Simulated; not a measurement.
All-electron atom: Cm87+ in [He] 2s2 2p5 (the NIST ground configuration).

All-electron calculation, Dirac Kohn-Sham, BLYP, spin-unpolarised, spherical densities, finite nucleus; open shells fill j = l - 1/2 first; Fermi nuclear charge, rms radius 5.8153 fm. Program: a radial shooting solver on a logarithmic mesh with Libxc functionals.

Energy parts (Ry):
total: -38150.2995
kinetic: 51643.2367
electron-nucleus: -91378.9473
Hartree: 1954.5334
exchange-correlation: -369.1224

Orbitals (lengths in bohr, moments of r in powers of bohr; <r^-3> diverges for s and p1/2; r(max) is where P^2 peaks):
1s1/2: occ. 2; eigenvalue (Ry) -10167.16; <r^2> 0.0002312; <1/r> 132.5; r(max) 0.007506; small-component weight 1.41e-01
2s1/2: occ. 2; eigenvalue (Ry) -2468.434; <r^2> 0.003270; <1/r> 34.47; r(max) 0.04503; small-component weight 3.45e-02
2p1/2: occ. 2; eigenvalue (Ry) -2423.954; <r^2> 0.002213; <1/r> 34.41; r(max) 0.03161; small-component weight 3.45e-02
2p3/2: occ. 3; eigenvalue (Ry) -2060.583; <r^2> 0.003285; <1/r> 24.44; r(max) 0.04083; <r^-3> 43350; small-component weight 2.90e-02
3s1/2: occ. 0; eigenvalue (Ry) -1024.468; <r^2> 0.01876; <1/r> 13.59; r(max) 0.1216; small-component weight 1.38e-02
3p1/2: occ. 0; eigenvalue (Ry) -1008.925; <r^2> 0.01632; <1/r> 13.55; r(max) 0.1111; small-component weight 1.38e-02
3p3/2: occ. 0; eigenvalue (Ry) -907.3841; <r^2> 0.02081; <1/r> 10.68; r(max) 0.1272; <r^-3> 13320; small-component weight 1.22e-02

The highest occupied level is 2p3/2 at -28036 eV. For comparison, the ionisation energy in NIST's Atomic Spectra Database is 28180 eV (theoretical). In exact Kohn-Sham theory the highest level is minus the ionisation energy, but local and semilocal functionals leave it too shallow, through self-interaction and a potential that decays too fast; potentials with the right tail come closer.

Beside tabulated values, note that spin-unpolarised runs miss the spin-polarisation part of the exchange energy of open shells.

Timing: the calculation behind this took 0.06 s of wall time on one thread (processor not recorded).
